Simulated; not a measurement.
Mulliken charges of `C[Si](F)(Cl)Br` from PBE/def2-TZVPP (PBE0-D4/def2-TZVP geometry).

```
atom   x (Å)   y (Å)   z (Å)  charge (e)
  C1  -0.786  -0.285   0.603      -0.380
 Si2   0.668   0.131  -0.441       0.624
  F3   1.957  -0.626   0.091      -0.249
 Cl4   0.387  -0.448  -2.371      -0.191
 Br5   1.112   2.286  -0.389      -0.177
  H6  -0.971  -1.361   0.570       0.124
  H7  -0.600   0.011   1.638       0.124
  H8  -1.674   0.236   0.242       0.125
```

Task: By hand: the dipole of these point charges (1 e Å = 4.8032 D).

Result: Σ q r = (-0.447, -0.111, 0.299) e Å, of length 0.549 e Å = 2.64 D.

Task: How does the dipole of the full density compare? (An estimate is asked.)

Result: the program gave: (-0.359, -0.075, 0.210) e Å, 2.03 D; the point charges give 1.30 times that, at 4° from its direction.

Point charges leave out the atoms' own dipoles, such as those of lone pairs, and Mulliken's split depends on the basis, so the two needn't agree.

Wall-clock times of runs on this molecule (8 atoms): PBE0-D4/def2-TZVPP single point, 3.9 s; PBE0-D4/def2-TZVP relaxation, 30 s; PBE0-D4/def2-TZVP vibrational analysis, 2.5 min. They ran on 4 threads (processor not recorded). The program was a development build.
